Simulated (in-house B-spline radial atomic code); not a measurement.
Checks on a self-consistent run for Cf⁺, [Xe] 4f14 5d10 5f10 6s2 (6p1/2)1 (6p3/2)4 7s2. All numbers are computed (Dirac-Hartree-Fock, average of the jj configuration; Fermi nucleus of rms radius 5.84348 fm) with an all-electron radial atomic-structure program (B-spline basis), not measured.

```json
{"orbital": "1s1/2", "q": "2", "ε (Eh)": "-4997.45530", "<1/r>": "137.732", "<r²>": "0.000218053", "small-component weight": "0.14777"}
{"orbital": "2s1/2", "q": "2", "ε (Eh)": "-964.22799", "<1/r>": "35.3556", "<r²>": "0.00317491", "small-component weight": "0.035305"}
{"orbital": "2p1/2", "q": "2", "ε (Eh)": "-931.00056", "<1/r>": "35.3194", "<r²>": "0.0021582", "small-component weight": "0.03549"}
{"orbital": "2p3/2", "q": "4", "ε (Eh)": "-737.28263", "<1/r>": "24.5177", "<r²>": "0.00331306", "small-component weight": "0.029186"}
{"orbital": "3s1/2", "q": "2", "ε (Eh)": "-251.89579", "<1/r>": "12.7713", "<r²>": "0.0205703", "small-component weight": "0.012245"}
{"orbital": "3p1/2", "q": "2", "ε (Eh)": "-236.72069", "<1/r>": "12.6749", "<r²>": "0.0183792", "small-component weight": "0.012207"}
{"orbital": "3p3/2", "q": "4", "ε (Eh)": "-190.93370", "<1/r>": "9.81931", "<r²>": "0.0243912", "small-component weight": "0.010367"}
{"orbital": "3d3/2", "q": "4", "ε (Eh)": "-167.41147", "<1/r>": "9.70203", "<r²>": "0.0182037", "small-component weight": "0.010222"}
{"orbital": "3d5/2", "q": "6", "ε (Eh)": "-158.54140", "<1/r>": "9.16479", "<r²>": "0.0197857", "small-component weight": "0.0097773"}
{"orbital": "4s1/2", "q": "2", "ε (Eh)": "-68.56111", "<1/r>": "5.46678", "<r²>": "0.0941064", "small-component weight": "0.0045291"}
{"orbital": "4p1/2", "q": "2", "ε (Eh)": "-61.53018", "<1/r>": "5.35637", "<r²>": "0.0932157", "small-component weight": "0.0044293"}
{"orbital": "4p3/2", "q": "4", "ε (Eh)": "-49.07688", "<1/r>": "4.40707", "<r²>": "0.118383", "small-component weight": "0.0037688"}
{"orbital": "4d3/2", "q": "4", "ε (Eh)": "-37.98502", "<1/r>": "4.22569", "<r²>": "0.115997", "small-component weight": "0.0035397"}
{"orbital": "4d5/2", "q": "6", "ε (Eh)": "-35.73694", "<1/r>": "4.03697", "<r²>": "0.123826", "small-component weight": "0.0033747"}
{"orbital": "4f5/2", "q": "6", "ε (Eh)": "-21.11510", "<1/r>": "3.78037", "<r²>": "0.113633", "small-component weight": "0.0030097"}
{"orbital": "4f7/2", "q": "8", "ε (Eh)": "-20.50666", "<1/r>": "3.70969", "<r²>": "0.117301", "small-component weight": "0.0029413"}
{"orbital": "5s1/2", "q": "2", "ε (Eh)": "-16.53518", "<1/r>": "2.43844", "<r²>": "0.394678", "small-component weight": "0.001498"}
{"orbital": "5p1/2", "q": "2", "ε (Eh)": "-13.58814", "<1/r>": "2.32334", "<r²>": "0.424771", "small-component weight": "0.0013952"}
{"orbital": "5p3/2", "q": "4", "ε (Eh)": "-10.46680", "<1/r>": "1.97488", "<r²>": "0.536218", "small-component weight": "0.0011605"}
{"orbital": "5d3/2", "q": "4", "ε (Eh)": "-6.06967", "<1/r>": "1.75436", "<r²>": "0.657985", "small-component weight": "0.00095011"}
{"orbital": "5d5/2", "q": "6", "ε (Eh)": "-5.59701", "<1/r>": "1.67693", "<r²>": "0.70904", "small-component weight": "0.00088883"}
{"orbital": "5f5/2", "q": "4.2857", "ε (Eh)": "-0.85959", "<1/r>": "1.18707", "<r²>": "1.503", "small-component weight": "0.00047859"}
{"orbital": "5f7/2", "q": "5.7143", "ε (Eh)": "-0.80807", "<1/r>": "1.14923", "<r²>": "1.61144", "small-component weight": "0.00045175"}
{"orbital": "6s1/2", "q": "2", "ε (Eh)": "-2.85036", "<1/r>": "1.02122", "<r²>": "1.93312", "small-component weight": "0.00036499"}
{"orbital": "6p1/2", "q": "1", "ε (Eh)": "-1.95705", "<1/r>": "0.919819", "<r²>": "2.35802", "small-component weight": "0.00030418"}
{"orbital": "6p3/2", "q": "4", "ε (Eh)": "-1.37891", "<1/r>": "0.755699", "<r²>": "3.28339", "small-component weight": "0.00021364"}
{"orbital": "7s1/2", "q": "2", "ε (Eh)": "-0.45526", "<1/r>": "0.350109", "<r²>": "14.2174", "small-component weight": "4.542e-05"}
```

Electron-electron repulsion V_ee = 11665.6319 hartree.

Problem. What total energy follows from the eigenvalues?

Solution. The eigenvalues count the repulsion twice, so E = Σqε - V_ee = -21392.316 - 11665.632 = -33057.948 hartree; the run printed -33057.948.

Problem. Does the Dirac virial theorem hold?

Solution. For a point nucleus E = -2c²Σq·w, with w the small-component weight. Here Σq·w = 0.87897 and c = 137.0360, so the ratio E/(-2c²Σq·w) is 1.001388; the finite nucleus accounts for the departure from 1.

Problem. What diamagnetic shielding (Lamb formula) and susceptibility (Langevin formula) do the radii give?

Solution. σ = (α²/3)Σq<1/r> = 884.452/(3·137.036²) = 15699 ppm, and χ = -0.79199×10⁻⁶·Σq<r²> = -61.92×10⁻⁶ cm³/mol with Σq<r²> = 78.179 bohr². Both are non-relativistic formulas without the paramagnetism of open shells; for so heavy an element the full relativistic shielding is larger by tens of per cent and can be twice as large.

Time and hardware: the run behind this took 2.1 s on one thread (processor not recorded).
